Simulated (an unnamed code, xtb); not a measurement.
PBE against PBE0 for H7NSi3 (SMILES N1[SiH2][SiH2][SiH2]1), multiplicity 1. Each level is taken at its own relaxed geometries (xtb for GFN2-xTB; the unnamed code for the rest; where no basis is named, def2-TZVP; DFT functionals carry a dispersion term only where D3 is named).

The structure compared is the lowest at PBE0 among those that both levels reach and that pass the checks made (modes over 15 cm⁻¹, clear bonding, no singlet with degenerate open orbitals and, where defined, T1 under 0.022 for singlets or 0.03 for open shells and <S²> within 0.1 of the pure value). Its geometry at PBE0:

```xyz
11

N     -1.2377    -0.0526     0.4608
Si    -0.2860     1.3972     0.3024
Si     1.4526     0.0617    -0.5400
Si    -0.3088    -1.4225    -0.0810
H     -2.1827    -0.0927     0.8117
H     -0.0478     2.0966     1.5984
H     -0.8863     2.4044    -0.6202
H      1.8255     0.2525    -1.9658
H      2.6788    -0.0611     0.2905
H     -0.9231    -2.1371    -1.2377
H     -0.0845    -2.4462     0.9808
```
Charge 0, spin multiplicity 1.

| quantity | GFN2-xTB | PBE | PBE0 | PBE − PBE0 |
|---|---|---|---|---|
| lost N–H, Si–H, Si–H; formed N–H, N–H, Si–H (bonds: 2 H–N, 5 H–Si, 2 N–Si, 2 Si–Si) (Cs) above N1[SiH2][SiH2][SiH2]1 (C2v) (kcal/mol) | - | 22.7 | 25.6 | -2.9 |
| mean N–H bond (Å) | 1.008 | 1.018 | 1.009 | +0.009 |
| mean N–Si bond (Å) | 1.750 | 1.756 | 1.741 | +0.014 |
| mean Si–H bond (Å) | 1.471 | 1.500 | 1.490 | +0.010 |
| mean Si–Si bond (Å) | 2.329 | 2.358 | 2.349 | +0.010 |
| highest mode (cm⁻¹) | 3461 | 3496 | 3618 | -122 |
| harmonic zero-point energy (kcal/mol) | 39.90 | 41.00 | 42.47 | -1.47 |

A dash: that level gave no like point that passes the checks.

From some starts the two end differently, for example:
- H7 moved onto Si3: PBE gives lost Si–H; formed Si–Si, Si–H (bonds: 1 H–N, 6 H–Si, 2 N–Si, 3 Si–Si) (C1 minimum); PBE0 gives lost Si–Si, Si–H; formed Si–H (bonds: 1 H–N, 6 H–Si, 2 N–Si, 1 Si–Si) (Cs minimum, +27.4 kcal/mol above the structure compared).

Energy differences are electronic, without zero-point terms. The ab initio and DFT runs are restricted. Only some starts were tried; other isomers or loose complexes may lie lower. Modes are matched by rank, not by symmetry. 

PBE0 is itself an approximate functional, so these are differences between two approximations. Differences are taken before rounding.
Bonds are judged by distance (1.2 times the sum of covalent radii, 1.32 for bridging hydrogen, 1.5 where pieces are held stiffly; atoms across a flat four-ring of two O, N, S or halogen bridges, and doubly bridged s-block atoms, are not joined).
